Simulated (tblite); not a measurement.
C4H4BFN (doublet state).
Atom-mapped SMILES: `[N:1]=[CH:2][B:3]([F:4])[C:5]1=[CH:6][CH2:7]1` (hydrogens: H8 on C2; H9 on C6; H10, H11 on C7)
Bond orders are those of one Lewis drawing.

Computed with GFN2-xTB (tblite), gas phase: L-BFGS steps from a force-field or distance-geometry start until the largest atomic force falls under 0.01 eV/Å.

Step 93: E = -525.9413 eV
```
atom  x, y, z in Å  |  force x, y, z in eV/Å
N1      2.0310   -0.7511    1.7184    0.030   0.075  -0.105
C2      2.1552   -0.2709    0.6060    0.013  -0.056   0.080
B3      1.0204   -0.1266   -0.5238    0.005  -0.009   0.004
F4      1.4049   -0.3648   -1.7635   -0.003   0.005  -0.001
C5     -0.3998    0.2277   -0.1765   -0.010  -0.002  -0.003
C6     -1.3451    0.8805    0.4586    0.000  -0.009  -0.009
C7     -1.8512   -0.2294   -0.3764   -0.004   0.004  -0.002
H8      3.1229    0.0925    0.2178   -0.031  -0.011   0.032
H9     -1.6287    1.7285    1.0319    0.007  -0.011   0.005
H10    -2.3636   -0.0216   -1.3090   -0.004   0.003   0.004
H11    -2.1407   -1.1622    0.0907   -0.004   0.011  -0.005
```

Step 94: E = -525.9418 eV
```
atom  x, y, z in Å  |  force x, y, z in eV/Å
N1      2.0306   -0.7323    1.7252    0.031   0.081  -0.129
C2      2.1565   -0.2678    0.6058    0.010  -0.062   0.099
B3      1.0204   -0.1283   -0.5234    0.004  -0.009   0.006
F4      1.4039   -0.3687   -1.7631   -0.001   0.005   0.000
C5     -0.4002    0.2249   -0.1765   -0.011  -0.002  -0.002
C6     -1.3446    0.8763    0.4617    0.000  -0.010  -0.007
C7     -1.8523   -0.2283   -0.3796   -0.004   0.005  -0.001
H8      3.1265    0.0828    0.2120   -0.033  -0.011   0.032
H9     -1.6269    1.7212    1.0401    0.008  -0.011   0.003
H10    -2.3645   -0.0145   -1.3110   -0.002   0.003   0.005
H11    -2.1440   -1.1626    0.0829   -0.004   0.011  -0.007
```

**Question.** Estimate the geometry and energy of step 95. (The exact step hangs on the optimiser's Hessian estimate; all steps are aligned on step 94, rigid shifts and turns removed.)

**Answer.** E = -525.9379 eV, largest force 1.000 eV/Å
```
atom  x, y, z in Å  |  force x, y, z in eV/Å
N1      2.0302   -0.5733    1.7802    0.145   0.297  -0.944
C2      2.1689   -0.2402    0.6054    0.079  -0.205   0.671
B3      1.0204   -0.1419   -0.5173    0.037  -0.014   0.037
F4      1.3943   -0.4013   -1.7571    0.019   0.000   0.025
C5     -0.4051    0.1998   -0.1743   -0.062  -0.001   0.022
C6     -1.3419    0.8402    0.4877   -0.022  -0.045  -0.028
C7     -1.8630   -0.2187   -0.4072    0.014   0.039   0.028
H8      3.1625   -0.0011    0.1618   -0.284  -0.075   0.187
H9     -1.6133    1.6601    1.1083    0.014  -0.041  -0.031
H10    -2.3729    0.0464   -1.3292    0.052  -0.014   0.069
H11    -2.1748   -1.1673    0.0156    0.010   0.058  -0.037
```

The energy changes by +0.0039 eV. The first-order estimate −F·Δx gives -0.0043 eV and the mean of the old and new forces, exact on a quadratic surface, +0.0089 eV. The step makes an angle of 85° with the force vector and moves no atom by more than 0.168 Å. The energy falls at the start of this step and ends higher, so the step passed the lowest point of its straight line.

The cost below is that of the whole relaxation. On one thread, Arm Neoverse V2 (aarch64), on a shared host, this took 0.56 s of wall time.
